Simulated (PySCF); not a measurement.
Spin-rotation constants: `C(/C(=C/N=C)C)C`, C6H11N

Geometry:
| atom | x (Å) | y (Å) | z (Å) |
| --- | --- | --- | --- |
| C1 | 3.286 | -0.180 | -0.336 |
| N2 | 2.159 | 0.383 | -0.309 |
| C3 | 1.072 | -0.258 | 0.239 |
| C4 | -0.137 | 0.319 | 0.264 |
| C5 | -0.369 | 1.686 | -0.289 |
| C6 | -1.328 | -0.399 | 0.826 |
| C7 | -2.158 | -1.047 | -0.286 |
| H8 | 3.485 | -1.183 | 0.058 |
| H9 | 4.118 | 0.351 | -0.775 |
| H10 | 1.217 | -1.258 | 0.657 |
| H11 | -1.159 | 1.663 | -1.039 |
| H12 | -0.689 | 2.360 | 0.505 |
| H13 | 0.544 | 2.065 | -0.736 |
| H14 | -1.957 | 0.308 | 1.372 |
| H15 | -1.002 | -1.176 | 1.520 |
| H16 | -2.532 | -0.295 | -0.976 |
| H17 | -3.008 | -1.577 | 0.139 |
| H18 | -1.550 | -1.755 | -0.845 |

Level of theory: PySCF 2.14.0, GIAO B3LYP/pcSseg-1 magnetisability, rotational g tensor and spin-rotation constants, non-relativistic, gas phase. Geometry: GFN2-xTB.

(1) Give the nuclear spin-rotation constants along the inertial axes (H = +C I·J) beside the isotropic shieldings.

(2) How do the rotational constants and the g tensor change when H8, H9, H10, H11, H12, H13, H14, H15, H16, H17, H18 are replaced by deuterium?

## Answers

(1) Rotational constants 5.3649, 1.4121, 1.2252 GHz. A star marks the isotopologue with that one atom substituted, in its own axes.
```
atom  isotope  Caa (kHz)  Cbb (kHz)  Ccc (kHz)  mean (kHz)  σ (ppm)
  N2      14N      1.910      0.294      0.056       0.754   -136.0
  H8       1H     -0.404      0.112     -0.117      -0.136     24.4
  H9       1H      0.299     -0.099     -0.104       0.032     24.9
 H10       1H     -0.447      0.125     -0.132      -0.151     25.2
 H11       1H     -0.265     -0.142     -0.048      -0.151     30.1
 H12       1H     -0.543     -0.083     -0.042      -0.223     30.4
 H13       1H      0.028     -0.091     -0.108      -0.057     28.0
 H14       1H     -0.293     -0.079     -0.089      -0.153     29.8
 H15       1H     -0.533     -0.012     -0.086      -0.211     29.6
 H16       1H     -0.543     -0.037     -0.083      -0.221     30.5
 H17       1H     -0.041     -0.121     -0.127      -0.096     30.5
 H18       1H     -0.390     -0.087     -0.087      -0.188     31.0
  C1     13C*      2.161      0.564      0.281       1.002     33.6
  C3     13C*      1.806      0.608      0.320       0.911     37.5
  C4     13C*      2.373      0.671      0.229       1.091     21.1
  C5     13C*      0.898      0.195      0.174       0.422    163.4
  C6     13C*      0.929      0.244      0.222       0.465    146.4
  C7     13C*      0.780      0.229      0.172       0.393    163.3
```
For the geometry as given, no vibrational averaging.

(2) Constants 4.0161, 1.1901, 1.0221 GHz; g -0.0440, -0.0106, 0.0008, against -0.0588, -0.0124, 0.0009 before.

The PySCF run behind this (18 atoms in its input) needed 25 s of wall time on one thread of Arm Neoverse V1, with a peak memory of 0.79 GiB. The host was shared with other jobs.
